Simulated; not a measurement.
## Telling isomers of CHAuBSe apart by their spectra

These gas-phase data were calculated for one isomer of CHAuBSe at PBE0-D3(BJ)/def2-SVP (harmonic, unscaled wavenumbers; equilibrium rotational constants with average atomic masses):

* rotational constants: 15.76, 0.4777, 0.4636 GHz
* all wavenumbers above 1500 cm⁻¹: 2665

Candidates:

(1) `[Au][B]1[CH][Se]1`, a doublet
(2) `[Se]=[C][BH][Au]`, a doublet

Which candidate do the data belong to?

Candidate (2). The band at 2665 cm⁻¹ lies where the B–H stretch is expected; (1) has no mode between 2350 and 2900 cm⁻¹.

The same quantities for all candidates:

|  | rotational constants (GHz) | wavenumbers above 1500 cm⁻¹ | E above the lowest, PBE0-D3(BJ)/def2-SVP (kcal/mol) |
| --- | --- | --- | --- |
| (1) | 12.26, 0.6029, 0.5747 | 3315 | 0.0 |
| (2) | 15.76, 0.4777, 0.4636 | 2665 | 11.5 |

Each candidate is one conformer. Open shells are spin-unrestricted. Atoms past krypton carry core potentials. Programs: an electronic-structure code.

Time and hardware: 4 timed runs behind this (inputs of 5 atoms) needed 37 to 83 s of wall time each, on 2 threads of Arm Neoverse V1. The hosts were shared, and the program was a development build.
